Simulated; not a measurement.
Neutral roentgenium, 111 electrons, occupied as [Rn] 5f14 6d9 7s2 (a chosen configuration; the ground configuration is not known).

Calculated with a radial shooting solver on a logarithmic mesh with Libxc functionals: Dirac Kohn-Sham, LDA (Slater exchange, Perdew-Wang correlation), spin-unpolarised, spherical densities, point nucleus; open shells are shared between the two j in proportion to 2j + 1.

Energy parts (eV):
total: -1260531.19
kinetic: 1822291.26
electron-nucleus: -3515010.73
Hartree: 450420.70
exchange-correlation: -18232.41

Orbitals (lengths in bohr, moments of r in powers of bohr):
orbital,occ.,eigenvalue (eV),<1/r>,<r^4>,<r>
1s1/2,2,-188024.6,187.3,6.465e-08,0.009905
2s1/2,2,-38038.00,49.89,7.818e-06,0.04072
2p1/2,2,-36829.35,49.48,4.157e-06,0.03182
2p3/2,4,-26484.72,28.43,0.00001223,0.04509
3s1/2,2,-10149.52,17.38,0.0002830,0.1080
3p1/2,2,-9615.289,17.18,0.0002313,0.1003
3p3/2,4,-7118.332,11.57,0.0005035,0.1239
3d3/2,4,-6366.498,11.47,0.0003033,0.1056
3d5/2,6,-5937.414,10.64,0.0003692,0.1121
4s1/2,2,-2876.074,7.358,0.005346,0.2321
4p1/2,2,-2626.253,7.208,0.005211,0.2283
4p3/2,4,-1917.575,5.297,0.01019,0.2718
4d3/2,4,-1553.480,5.132,0.009679,0.2632
4d5/2,6,-1438.679,4.833,0.01137,0.2747
4f5/2,6,-960.1090,4.620,0.009384,0.2541
4f7/2,8,-926.4687,4.509,0.01011,0.2595
5s1/2,2,-735.1723,3.386,0.07810,0.4601
5p1/2,2,-626.3307,3.257,0.08648,0.4691
5p3/2,4,-424.2427,2.515,0.1691,0.5554
5d3/2,4,-272.9377,2.310,0.2269,0.5889
5d5/2,6,-244.4093,2.186,0.2699,0.6150
6s1/2,2,-128.3021,1.485,1.416,0.9490
6p1/2,2,-90.3560,1.362,1.953,1.020
5f5/2,6,-67.1209,1.801,0.6318,0.7235
5f7/2,8,-61.2884,1.753,0.7018,0.7414
6p3/2,4,-49.7333,1.041,4.720,1.262
6d3/2,3.6,-9.3917,0.7551,22.44,1.731
7s1/2,2,-9.3239,0.5110,81.98,2.515
6d5/2,5.4,-6.5363,0.6878,35.00,1.900
7p1/2,0,-2.8625,0.3801,318.3,3.365
7p3/2,0,-0.7254,0.2518,2014,5.062

The highest occupied level is 6d5/2 at -6.536 eV. The density falls to 0.001 e/bohr^3 at r = 4.38 bohr.

Cost: the calculation behind this took 0.24 s on one thread of Arm Neoverse V2. The host was shared with other jobs.
